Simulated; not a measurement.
Relaxation of C₃H₁₁BSi (16 atoms, charge 0, multiplicity 1), to a largest force component of 0.02 eV/Å in at most 40 steps.

The calculation used RKS PBE-D4/STO-3G.

```xyz
16
Properties=species:S:1:pos:R:3
B 0.578 1.365 1.736
C 0.411 1.594 0.152
Si 0.956 0.049 -0.739
C 0.011 -1.419 -0.246
C -1.517 -1.235 -0.660
H 1.580 1.215 2.221
H -0.409 1.481 2.405
H -0.601 1.825 -0.129
H 1.053 2.468 -0.119
H 0.898 0.255 -2.154
H 2.379 -0.220 -0.347
H 0.357 -2.323 -0.735
H -0.044 -1.555 0.840
H -1.977 -0.346 -0.087
H -2.106 -2.147 -0.372
H -1.593 -1.029 -1.720
```

**Question.** Where does it end, and by what steps?

**Answer.** The forces met the threshold. Limits of this set-up: minimal basis. After 11 steps the energy has fallen by 0.555 eV; H7 moved furthest, 0.63 Å.

| step | energy less start (eV) | largest force component (eV/Å) | accepted |
| --- | --- | --- | --- |
| 0 | 0.0000 | 3.076 | yes |
| 1 | -0.2530 | 2.348 | yes |
| 2 | -0.4683 | 0.776 | yes |
| 3 | -0.5139 | 0.567 | yes |
| 4 | -0.5352 | 0.269 | yes |
| 5 | -0.5490 | 0.160 | yes |
| 6 | -0.5525 | 0.071 | yes |
| 7 | -0.5535 | 0.045 | yes |
| 8 | -0.5541 | 0.041 | yes |
| 9 | -0.5542 | 0.090 | yes |
| 10 | -0.5547 | 0.043 | yes |
| 11 | -0.5549 | 0.017 | yes |

```xyz
16
Properties=species:S:1:pos:R:3
B 0.465 1.364 1.643
C 0.456 1.676 0.140
Si 1.052 0.055 -0.693
C -0.044 -1.420 -0.252
C -1.555 -1.179 -0.531
H 1.451 1.494 2.281
H -0.488 0.903 2.170
H -0.540 1.897 -0.285
H 1.175 2.452 -0.177
H 1.014 0.282 -2.134
H 2.429 -0.215 -0.303
H 0.296 -2.300 -0.830
H 0.088 -1.675 0.817
H -1.942 -0.339 0.078
H -2.149 -2.079 -0.281
H -1.733 -0.940 -1.597
```

The run took 25 s on 1 CPU thread of a shared host.
